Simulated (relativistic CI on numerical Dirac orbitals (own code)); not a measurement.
## Line list: Electric-dipole lines, Mt⁴⁹⁺

Calculated at this level of theory: Dirac-Coulomb-Breit CI, orbitals from a KLI potential per configuration, a model potential for QED, unscaled Slater integrals (own radial code, finite nucleus).

Configuration list (outside the closed core [Kr]): 4d10 4f14, 4d10 4f13 5s, 4d10 4f12 5s2, 4d10 4f13 5p, 4d10 4f12 5s 5p, 4d9 4f14 5s, 4d10 4f13 5d, 4d9 4f13 5s2, 4d10 4f12 5p2, 4d10 4f12 5s 5d, 4d10 4f13 5f, 4d9 4f13 5s 5p, 4d9 4f14 5p, 4d10 4f12 5p 5d, 4d10 4f13 6s, 4d10 4f13 5g. Levels of other configurations are missing.

| λ vac (Å) | Lower | Upper | A (s⁻¹) | log gf | S velocity/length |
| --- | --- | --- | --- | --- | --- |
| 21.335 | 4d10 4f13 5s 3F°_3 [5] | 4d9 4f14 5s 3D_2 [107] | 7.11e+12 | 0.38 | 0.94 |
| 24.647 | 4d10 4f13 5s 1F°_3 [3] | 4d9 4f14 5s 1D_2 [46] | 5.15e+12 | 0.37 | 0.94 |
| 24.650 | 4d10 4f13 5p 3D_3 [6] | 4d9 4f14 5p 3P°_2 [104] | 5.70e+12 | 0.41 | 0.92 |
| 24.685 | 4d10 4f13 5p 3G_4 [7] | 4d9 4f14 5p 3F°_3 [105] | 5.01e+12 | 0.51 | 0.88 |
| 24.694 | 4d10 4f13 5s 3F°_4 [2] | 4d9 4f14 5s 3D_3 [44] | 4.79e+12 | 0.49 | 0.93 |
| 30.909 | 4d10 4f13 5p 3D_3 [6] | 4d10 4f13 5d 3G°_4 [49] | 1.80e+12 | 0.37 | 1.02 |
| 30.981 | 4d10 4f13 5p 3G_4 [7] | 4d10 4f13 5d 3G°_4 [49] | 2.54e+12 | 0.52 | 1.03 |
| 31.033 | 4d10 4f13 5p 3D_3 [6] | 4d10 4f13 5d 3F°_3 [48] | 3.21e+12 | 0.51 | 1.02 |
| 31.198 | 4d10 4f13 5p 3G_3 [8] | 4d10 4f13 5d 3H°_4 [75] | 4.36e+12 | 0.76 | 1.02 |
| 31.232 | 4d10 4f13 5p 3G_4 [7] | 4d10 4f13 5d 3H°_5 [47] | 4.35e+12 | 0.85 | 1.02 |
| 31.436 | 4d10 4f13 5p 3D_3 [6] | 4d10 4f13 5d 3P°_2 [43] | 3.59e+12 | 0.43 | 0.98 |
| 35.172 | 4d10 4f12 5s2 3H_5 [22] | 4d10 4f12 5s 5p 3H°_5 [189] | 3.37e+12 | 0.84 | 1.00 |
| 35.173 | 4d10 4f12 5s2 3H_6 [18] | 4d10 4f12 5s 5p 3H°_6 [138] | 3.82e+12 | 0.96 | 1.00 |
| 35.262 | 4d10 4f12 5s2 3F_4 [19] | 4d10 4f12 5s 5p 3G°_5 [141] | 3.35e+12 | 0.84 | 1.05 |
| 35.345 | 4d10 4f12 5s2 3F_4 [19] | 4d10 4f12 5s 5p 3F°_4 [139] | 3.15e+12 | 0.72 | 1.00 |
| 35.367 | 4d10 4f12 5s2 1G_4 [23] | 4d10 4f12 5s 5p 3G°_5 [190] | 3.47e+12 | 0.85 | 1.05 |
| 35.397 | 4d10 4f12 5s2 3H_5 [22] | 4d10 4f12 5s 5p 3I°_6 [184] | 3.81e+12 | 0.97 | 1.06 |
| 35.427 | 4d10 4f12 5s2 3H_6 [18] | 4d10 4f12 5s 5p 3I°_7 [135] | 3.83e+12 | 1.03 | 1.07 |
| 35.555 | 4d10 4f12 5s2 1I_6 [26] | 4d10 4f12 5s 5p 1H°_5 [199] | 3.08e+12 | 0.81 | 0.93 |
| 35.564 | 4d10 4f12 5s2 3H_6 [18] | 4d10 4f12 5s 5p 3G°_5 [133] | 2.75e+12 | 0.76 | 0.94 |
| 35.662 | 4d10 4f13 5s 3F°_4 [2] | 4d10 4f13 5p 3F_4 [13] | 1.67e+12 | 0.46 | 0.97 |
| 35.789 | 4d10 4f13 5s 1F°_3 [3] | 4d10 4f13 5p 3F_4 [13] | 1.15e+12 | 0.30 | 1.01 |
| 35.883 | 4d10 4f13 5s 3F°_2 [4] | 4d10 4f13 5p 3F_2 [16] | 2.15e+12 | 0.32 | 0.97 |
| 36.024 | 4d10 4f13 5s 1F°_3 [3] | 4d10 4f13 5p 1F_3 [12] | 2.08e+12 | 0.45 | 0.97 |
| 36.112 | 4d10 4f13 5s 3F°_4 [2] | 4d10 4f13 5p 3G_5 [10] | 2.74e+12 | 0.77 | 1.02 |
| 36.118 | 4d10 4f13 5s 3F°_3 [5] | 4d10 4f13 5p 3G_4 [15] | 2.73e+12 | 0.68 | 1.02 |
| 36.237 | 4d10 4f13 5s 1F°_3 [3] | 4d10 4f13 5p 1D_2 [11] | 2.48e+12 | 0.39 | 0.94 |
| 61.254 | 4d10 4f13 5p 3F_4 [13] | 4d10 4f13 5d 3G°_5 [85] | 6.20e+11 | 0.58 | 1.00 |
| 61.274 | 4d10 4f13 5p 3G_5 [10] | 4d10 4f13 5d 3H°_6 [80] | 8.73e+11 | 0.81 | 1.00 |
| 61.275 | 4d10 4f13 5p 3G_4 [15] | 4d10 4f13 5d 3H°_5 [97] | 8.72e+11 | 0.73 | 1.00 |

Terms are leading LS components. Brackets give the number of a level in order of energy, since labels repeat. The list gives strong lines, with weight on those to low levels, among the lowest 200 of 1519 levels, so that lines to higher ones, which can be the strongest, are missing. Levels whose partners in the same complex of configurations lie outside the list can be far off, and so can their lines. Rates are taken at the computed energies, electric ones in the length gauge. A velocity-to-length ratio far from 1 marks an uncertain rate.

At this charge energies of transitions that change n are usually good to better than 1 %, and those within a shell (Δn = 0) to a few per cent.

LS names give the leading component of a level, which can be under half, so a name can repeat, a term be missing and a line seem to break the LS rules.

Time and hardware: the run behind this took 1.2 s of wall time on one thread (processor not recorded).
